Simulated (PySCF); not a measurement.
Isomers of C2H4N2. All species are isolated molecules in the gas phase. One relaxed conformer stands for each flexible species; it need not be the lowest. Strings in code marks are SMILES.

Computed with PBE-D3(BJ)/def2-TZVP // r2SCAN-D4/def2-TZVP in PySCF 2.14.0. All candidates: neutral, multiplicity 1. Delta-SCF ions had no search for a lower state. Excitations are Tamm–Dancoff values on a coarser integration grid. The basis has no diffuse functions, so Rydberg states are missing or too high.

```yaml
S1 excitation (TDA): 4.25 eV
vertical ionisation energy (Delta-SCF): 9.78 eV
HOMO: -6.37 eV
```

Question: Which member has these values?
A) `N=C=CN`
B) `CNC#N`
C) `CN=C=N`
D) `[H]/N=C/N=C` (C–N–C–N torsion 52°)

Answer: D, `[H]/N=C/N=C` (C–N–C–N torsion 52°). The others give `CNC#N`: 5.66 eV, 9.74 eV, -6.17 eV; `N=C=CN`: 3.32 eV, 7.94 eV, -4.61 eV; `CN=C=N`: 6.16 eV, 9.85 eV, -6.33 eV
